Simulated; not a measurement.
Trial structure: BH2F, start shape: pyramidal, angles summing to 284°.

```xyz
4

B      0.0266     0.0461     0.4750
H      0.9692     0.0461    -0.1140
H     -0.4447     0.8624    -0.1140
F     -0.5512    -0.9547    -0.2471
```
Charge 0, spin multiplicity 1.

Level of theory: frozen-core CCSD(T)/def2-TZVP, restricted.

After 7 energy evaluations the energy has fallen by 338.9 kJ/mol and the intended bonds are there, in a shape that is trigonal planar. The end point (C2v): minimum.

Final distances B1–H2 1.195 Å, B1–H3 1.195 Å, B1–F4 1.323 Å; angles at B1 118, 118, 124°.

Bonds are judged by distance (1.2 times the sum of covalent radii, 1.32 for bridging hydrogen, 1.5 where pieces are held stiffly; atoms across a flat four-ring of two O, N, S or halogen bridges, and doubly bridged s-block atoms, are not joined).
